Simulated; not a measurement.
# Nudged elastic band run: BH4NSSi

Input file:

```yaml
crystal:
  periodic: [false, false, false]
  atoms:
    - { symbol: B, position_ang: [-0.162751, 1.530615, -1.536861] }
    - { symbol: "N", position_ang: [0.125337, 0.760623, -0.583879] }
    - { symbol: Si, position_ang: [0.50772, -0.311785, 0.696194] }
    - { symbol: S, position_ang: [-0.429293, -2.220341, 0.48643] }
    - { symbol: H, position_ang: [-0.43592, 2.259591, -2.442531] }
    - { symbol: H, position_ang: [0.104867, 0.336629, 1.991484] }
    - { symbol: H, position_ang: [1.975917, -0.625913, 0.692391] }
    - { symbol: H, position_ang: [-1.685867, -1.729419, 0.696762] }
basis:
  gaussian: { orbitals: def2-SVP }
hamiltonian:
  xc: lda
neb:
  order_check: false
  images: 9
  f_tol: 0.05
  max_iterations: 60
  final_atoms:
    - { symbol: B, position_ang: [-0.19071102, 1.55457011, -1.51158976] }
    - { symbol: "N", position_ang: [0.06890201, 0.80249085, -0.53684173] }
    - { symbol: Si, position_ang: [0.40033513, -0.23088538, 0.78855915] }
    - { symbol: S, position_ang: [-1.13556747, -1.68036496, 1.11725221] }
    - { symbol: H, position_ang: [-0.43599124, 2.26963988, -2.43595222] }
    - { symbol: H, position_ang: [0.43267543, 0.55708429, 2.06573729] }
    - { symbol: H, position_ang: [1.72214121, -0.90333991, 0.54189878] }
    - { symbol: H, position_ang: [-0.86177403, -2.36919488, -0.02907373] }
  initial_path:
    images:
      - { positions_ang: [[-0.162751, 1.530615, -1.536861], [0.125337, 0.760623, -0.583879], [0.50772, -0.311785, 0.696194], [-0.429293, -2.220341, 0.48643], [-0.43592, 2.259591, -2.442531], [0.104867, 0.336629, 1.991484], [1.975917, -0.625913, 0.692391], [-1.685867, -1.729419, 0.696762]] }
      - { positions_ang: [[-0.18096207, 1.51740592, -1.5211693], [0.11624858, 0.76384828, -0.55967177], [0.51053915, -0.29350849, 0.72726097], [-0.52490796, -2.1414936, 0.59693708], [-0.46006936, 2.22692647, -2.42563138], [0.17649893, 0.38567645, 2.00649515], [1.93683795, -0.6790067, 0.67010502], [-1.57417521, -1.77984833, 0.50566422]] }
      - { positions_ang: [[-0.19917313, 1.50419684, -1.50547759], [0.10716016, 0.76707357, -0.53546455], [0.51335831, -0.27523198, 0.75832795], [-0.62052292, -2.06264621, 0.70744415], [-0.48421873, 2.19426195, -2.40873175], [0.24813085, 0.4347239, 2.0215063], [1.89775889, -0.7321004, 0.64781905], [-1.46248343, -1.83027767, 0.31456644]] }
      - { positions_ang: [[-0.2173842, 1.49098776, -1.48978589], [0.09807174, 0.77029885, -0.51125732], [0.51617746, -0.25695547, 0.78939492], [-0.71613788, -1.98379881, 0.81795123], [-0.50836809, 2.16159742, -2.39183213], [0.31976278, 0.48377135, 2.03651745], [1.85867984, -0.7851941, 0.62553307], [-1.35079164, -1.880707, 0.12346866]] }
      - { positions_ang: [[-0.23559527, 1.47777868, -1.47409418], [0.08898331, 0.77352414, -0.48705009], [0.51899661, -0.23867897, 0.8204619], [-0.81175284, -1.90495142, 0.9284583], [-0.53251746, 2.12893289, -2.3749325], [0.39139471, 0.5328188, 2.0515286], [1.81960079, -0.8382878, 0.6032471], [-1.23909986, -1.93113634, -0.06762912]] }
      - { positions_ang: [[-0.25380634, 1.4645696, -1.45840248], [0.07989489, 0.77674942, -0.46284287], [0.52181577, -0.22040246, 0.85152887], [-0.9073678, -1.82610402, 1.03896538], [-0.55666682, 2.09626836, -2.35803288], [0.46302663, 0.58186625, 2.06653975], [1.78052174, -0.8913815, 0.58096112], [-1.12740807, -1.98156567, -0.2587269]] }
      - { positions_ang: [[-0.24118727, 1.48256971, -1.46903993], [0.07769632, 0.78189771, -0.47764264], [0.49751964, -0.22249904, 0.83893492], [-0.95300774, -1.79695621, 1.05462274], [-0.53253171, 2.13094267, -2.37361674], [0.45695639, 0.57690986, 2.06637926], [1.76884563, -0.89377318, 0.57314865], [-1.07428126, -2.05909151, -0.21279627]] }
      - { positions_ang: [[-0.22856821, 1.50056981, -1.47967739], [0.07549774, 0.787046, -0.49244241], [0.47322351, -0.22459563, 0.82634098], [-0.99864767, -1.7678084, 1.07028011], [-0.50839659, 2.16561697, -2.38920061], [0.45088615, 0.57195347, 2.06621877], [1.75716952, -0.89616486, 0.56533619], [-1.02115446, -2.13661735, -0.16686563]] }
      - { positions_ang: [[-0.21594915, 1.51856991, -1.49031484], [0.07329916, 0.79219428, -0.50724218], [0.44892738, -0.22669221, 0.81374703], [-1.0442876, -1.73866059, 1.08593748], [-0.48426147, 2.20029127, -2.40478448], [0.44481591, 0.56699708, 2.06605827], [1.74549342, -0.89855655, 0.55752372], [-0.96802765, -2.21414319, -0.120935]] }
      - { positions_ang: [[-0.20333009, 1.53657001, -1.5009523], [0.07110059, 0.79734257, -0.52204195], [0.42463125, -0.2287888, 0.80115309], [-1.08992754, -1.70951277, 1.10159485], [-0.46012636, 2.23496558, -2.42036835], [0.43874567, 0.56204068, 2.06589778], [1.73381731, -0.90094823, 0.54971125], [-0.91490084, -2.29166903, -0.07500436]] }
      - { positions_ang: [[-0.19071102, 1.55457011, -1.51158976], [0.06890201, 0.80249085, -0.53684173], [0.40033513, -0.23088538, 0.78855915], [-1.13556747, -1.68036496, 1.11725221], [-0.43599124, 2.26963988, -2.43595222], [0.43267543, 0.55708429, 2.06573729], [1.72214121, -0.90333991, 0.54189878], [-0.86177403, -2.36919488, -0.02907373]] }
```

Launched with:

```bash
$ dft run input.yaml --threads 1 --pin off --max-ram 2048MiB --backend cpu --events-out ev --progress --plain --runs-dir out
```

Output, in part (warnings, iteration lines, the closing report on the highest movable image, with atoms numbered from 0):

```
NEB end point (image 0): max|allowed force component| = 1.091e-2 eV/Å (the criterion of neb.relax_end_points is 1.000e-2)
NEB end point (image 10): max|allowed force component| = 1.442e-2 eV/Å (the criterion of neb.relax_end_points is 1.000e-2)
NEB iter   1: max|band force component| = 2.515e1 eV/Å  barrier→ = 5.0999 eV  barrier← = 5.0999 eV  Δτ_max = 0.2000 Å  (284 SCF iters)
NEB iter   2: max|band force component| = 6.855e0 eV/Å  barrier→ = 0.8451 eV  barrier← = 0.8452 eV  Δτ_max = 0.1953 Å  (261 SCF iters)
NEB iter   3: max|band force component| = 3.580e0 eV/Å  barrier→ = 0.3077 eV  barrier← = 0.3077 eV  Δτ_max = 0.1595 Å  (249 SCF iters)
NEB iter   4: max|band force component| = 1.148e0 eV/Å  barrier→ = 0.0921 eV  barrier← = 0.0922 eV  Δτ_max = 0.0610 Å  (248 SCF iters)
NEB iter   5: max|band force component| = 4.739e-1 eV/Å  barrier→ = 0.0878 eV  barrier← = 0.0879 eV  CI = image 5  Δτ_max = 0.0255 Å  (242 SCF iters)
NEB iter   6: max|band force component| = 5.308e-2 eV/Å  barrier→ = 0.0867 eV  barrier← = 0.0868 eV  CI = image 5  Δτ_max = 0.0125 Å  (238 SCF iters)
NEB iter   7: max|band force component| = 4.143e-2 eV/Å  barrier→ = 0.0867 eV  barrier← = 0.0867 eV  CI = image 5  Δτ_max = 0.0000 Å  (468 SCF iters)
Total energy: -20848.81711911 eV, -766.1798972915 hartree
Atom 0 at    -0.259565     1.382256    -1.478355 Å, force     0.020090     0.029778     0.029630 eV/Å
Atom 1 at     0.064054     0.678961    -0.486289 Å, force    -0.009100    -0.041478    -0.020426 eV/Å
Atom 2 at     0.531920    -0.291334     0.846666 Å, force    -0.002276     0.007589    -0.000607 eV/Å
Atom 3 at    -0.733061    -2.028458     0.918605 Å, force    -0.001047    -0.001492     0.001862 eV/Å
Atom 4 at    -0.563293     2.055999    -2.415510 Å, force    -0.013179    -0.000976    -0.016280 eV/Å
Atom 5 at     0.396122     0.501797     2.116886 Å, force    -0.000197     0.006388     0.006617 eV/Å
Atom 6 at     1.969543    -0.702015     0.684379 Å, force     0.006732    -0.001026     0.001727 eV/Å
Atom 7 at    -1.405710    -1.597205    -0.186393 Å, force    -0.001024     0.001218    -0.002523 eV/Å
Dipole moment:    -0.057497     0.270987    -0.301691 e Å
```

The run converged. A vibrational analysis at the climbing image gives one clearly imaginary mode, 231i cm⁻¹: a first-order saddle point.

Final band (atoms are numbered from 1 in the order of the input):

```json
{"image": "0", "path coordinate (Å)": "0.00", "energy (eV)": "0.000", "dihedral N2–Si3–S4–H8 (°)": "-68"}
{"image": "1", "path coordinate (Å)": "0.26", "energy (eV)": "0.006", "dihedral N2–Si3–S4–H8 (°)": "-57"}
{"image": "2", "path coordinate (Å)": "0.52", "energy (eV)": "0.022", "dihedral N2–Si3–S4–H8 (°)": "-46"}
{"image": "3", "path coordinate (Å)": "0.78", "energy (eV)": "0.047", "dihedral N2–Si3–S4–H8 (°)": "-32"}
{"image": "4", "path coordinate (Å)": "1.05", "energy (eV)": "0.074", "dihedral N2–Si3–S4–H8 (°)": "-16"}
{"image": "5", "path coordinate (Å)": "1.31", "energy (eV)": "0.087", "dihedral N2–Si3–S4–H8 (°)": "0"}
{"image": "6", "path coordinate (Å)": "1.57", "energy (eV)": "0.074", "dihedral N2–Si3–S4–H8 (°)": "16"}
{"image": "7", "path coordinate (Å)": "1.84", "energy (eV)": "0.047", "dihedral N2–Si3–S4–H8 (°)": "32"}
{"image": "8", "path coordinate (Å)": "2.11", "energy (eV)": "0.021", "dihedral N2–Si3–S4–H8 (°)": "46"}
{"image": "9", "path coordinate (Å)": "2.37", "energy (eV)": "0.005", "dihedral N2–Si3–S4–H8 (°)": "58"}
{"image": "10", "path coordinate (Å)": "2.64", "energy (eV)": "0.000", "dihedral N2–Si3–S4–H8 (°)": "69"}
```

Time of the run: 80 s on 1 thread of Arm Neoverse V2 (shared host), peak memory 0.11 GiB.
